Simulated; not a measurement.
Program: an electronic-structure code.

The input (input.yaml):

```yaml
crystal:
  lattice:
    - [6.36, 0.0, 0.0]
    - [-3.18, 5.507922, 0.0]
    - [0.0, 0.0, 14.15]
  atoms:
    - { symbol: W, position: [0.00287889, 0.00485822, 0.17968741] }
    - { symbol: S, position: [0.3398767, 0.17755142, 0.29188532] }
    - { symbol: S, position: [0.33896283, 0.17725525, 0.06904232] }
    - { symbol: W, position: [0.00814953, 0.51425276, 0.18007084] }
    - { symbol: S, position: [0.33893974, 0.67697621, 0.29327322] }
    - { symbol: S, position: [0.33907937, 0.67723038, 0.06776027] }
    - { symbol: W, position: [0.50362529, 0.00637436, 0.18014076] }
    - { symbol: S, position: [0.83858573, 0.17752873, 0.29188038] }
    - { symbol: S, position: [0.83920431, 0.17726879, 0.06904657] }
    - { symbol: W, position: [0.50700978, 0.51425418, 0.18007136] }
    - { symbol: S, position: [0.83816734, 0.67541175, 0.29340703] }
    - { symbol: S, position: [0.83821578, 0.67551438, 0.06739858] }
    - { symbol: In, position: [0.01042191, 0.01994515, 0.45471055] }
magnetization:
  spin_polarized: true
basis:
  ecutwfc: 420.0
kpoints:
  mp_grid: { grid: [3, 3, 1] }
hamiltonian:
  xc: pbe
  pseudopotentials: { kind: paw, paw: { folder: soft_1 } }
scf:
  occupations: { method: fermi_dirac, width: 0.02 }
  lower_state_search: "off"
  max_iter: 95
neb:
  images: 0
  f_tol: 0.05
  max_iterations: 8
  order_check: false
  final_atoms:
    - { symbol: W, position: [0.00700976, 0.01425414, 0.18007136] }
    - { symbol: S, position: [0.33816732, 0.17541171, 0.29340703] }
    - { symbol: S, position: [0.33821576, 0.17551434, 0.06739858] }
    - { symbol: W, position: [0.00362527, 0.50637432, 0.18014076] }
    - { symbol: S, position: [0.33858571, 0.67752869, 0.29188038] }
    - { symbol: S, position: [0.33920429, 0.67726875, 0.06904657] }
    - { symbol: W, position: [0.50814951, 0.01425272, 0.18007084] }
    - { symbol: S, position: [0.83893972, 0.17697617, 0.29327322] }
    - { symbol: S, position: [0.83907935, 0.17723034, 0.06776027] }
    - { symbol: W, position: [0.50287887, 0.50485818, 0.17968741] }
    - { symbol: S, position: [0.83987668, 0.67755138, 0.29188532] }
    - { symbol: S, position: [0.83896281, 0.67725521, 0.06904232] }
    - { symbol: In, position: [0.51042189, 0.51994511, 0.45471055] }
```

Launched with:

```bash
$ dft run input.yaml --threads 4 --pin off --max-ram 10240MiB --backend cpu --events-out ev --progress --plain --runs-dir out
```

Question: What happens when this is run?

Answer: The program refused the input.

```
Error: invalid value for `neb.images`: must be ≥ 1; got 0
```

Cost: the PBE path search behind this (13 atoms in its input) lasted 0.02 s of wall time on 4 threads of Arm Neoverse V2. The host was shared, so the time is rough. The program was a development build.
